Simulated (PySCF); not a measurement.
Molecule: SMILES C#[C][GeH3], C$_{2}$H$_{4}$Ge.

Bonds (- single, = double, # triple, : aromatic): C1#C2, C2-Ge3. C1 carries H4; Ge3 carries H5, H6, H7.

Frames of a GFN2-xTB Langevin trajectory at 300 K; GIAO PBE0/pcSseg-1 shieldings in PySCF 2.14, gas phase, non-relativistic; equivalent atoms averaged within each frame.

Scale: $^{13}$C (σref 186.93) and $^{1}$H (σref 31.72) against TMS; $^{73}$Ge (σref 1330.96) against GeMe4 (reference shieldings calculated alike). The references are static minima.

Q: How do the shifts (ppm) fluctuate along the trajectory?

A: 
```csv
time (fs),C1,C2,Ge3,H5/H6/H7,H4
optimised geometry,104.8,82.6,-284,3.90,1.75
250,103.4,81.6,-297,3.86,0.17
425,105.6,85.0,-286,4.29,2.46
625,108.0,84.5,-279,4.23,2.25
800,108.0,86.5,-282,4.61,2.36
1000,102.3,85.1,-265,4.70,2.60
mean of frames,105.5,84.5,-282,4.34,1.97
standard deviation,2.6,1.8,12,0.33,1.01
```

5 frames give an uncertainty of the mean of about the standard deviation over 2.2 at best, since frames this close in time may not be independent; classical motion lacks zero-point vibration, and the reference would need the same averaging.

Cost: 6 timed runs behind this (PBE0/pcSseg-1 NMR shielding; inputs of 7 atoms) took 4 to 4.6 s of wall time each (median 4.3 s), on one thread of Intel Xeon Platinum 8488C (where recorded). Some hosts were shared with other jobs, which can slow a run.
